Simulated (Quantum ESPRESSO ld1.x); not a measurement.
All-electron atom: I II in [Kr] 4d10 5p4 4f2 (not the ground configuration).

Calculated with ld1.x of Quantum ESPRESSO 7.5: Dirac Kohn-Sham, LDA (Slater exchange, Perdew-Zunger correlation), spin-unpolarised, spherical densities, point nucleus; open shells fill j = l - 1/2 first.

Energy parts (hartree):
part                     energy
total                  -7110.69
kinetic                 7535.30
electron-nucleus      -17250.92
Hartree                 2779.90
exchange-correlation    -174.97

Orbitals (lengths in bohr, moments of r in powers of bohr):
| orbital | occ. | eigenvalue (hartree) | <r> | small-component weight |
|---|---|---|---|---|
| 1s1/2 | 2 | -1210.72 | 0.02725 | 3.81e-02 |
| 2s1/2 | 2 | -187.679 | 0.1168 | 8.13e-03 |
| 2p1/2 | 2 | -176.225 | 0.09850 | 8.17e-03 |
| 2p3/2 | 4 | -165.261 | 0.1042 | 7.76e-03 |
| 3s1/2 | 2 | -38.4615 | 0.3142 | 2.41e-03 |
| 3p1/2 | 2 | -33.7178 | 0.3043 | 2.35e-03 |
| 3p3/2 | 4 | -31.6548 | 0.3159 | 2.24e-03 |
| 3d3/2 | 4 | -23.2655 | 0.2866 | 2.12e-03 |
| 3d5/2 | 6 | -22.8311 | 0.2903 | 2.09e-03 |
| 4s1/2 | 2 | -7.35205 | 0.7396 | 6.94e-04 |
| 4p1/2 | 2 | -5.69393 | 0.7719 | 6.32e-04 |
| 4p3/2 | 4 | -5.28745 | 0.8004 | 5.96e-04 |
| 4d3/2 | 4 | -2.61529 | 0.9099 | 4.54e-04 |
| 4d5/2 | 6 | -2.55132 | 0.9211 | 4.45e-04 |
| 5s1/2 | 0 | -1.27119 | 1.841 | 1.37e-04 |
| 5p1/2 | 2 | -0.86722 | 2.102 | 1.06e-04 |
| 5p3/2 | 2 | -0.81502 | 2.182 | 9.87e-05 |
| 5d3/2 | 0 | -0.31414 | 3.269 | 4.56e-05 |
| 5d5/2 | 0 | -0.30963 | 3.306 | 4.47e-05 |
| 4f5/2 | 2 | -0.11067 | 4.743 | 3.22e-05 |
| 4f7/2 | 0 | -0.11022 | 4.783 | 3.13e-05 |

The highest occupied level is 4f5/2 at -3.012 eV. The configuration is held as typed, so some empty levels lie below it. The density falls to 0.001 e/bohr^3 at r = 4.91 bohr.

The calculation behind this took 0.81 s on one thread (processor not recorded).
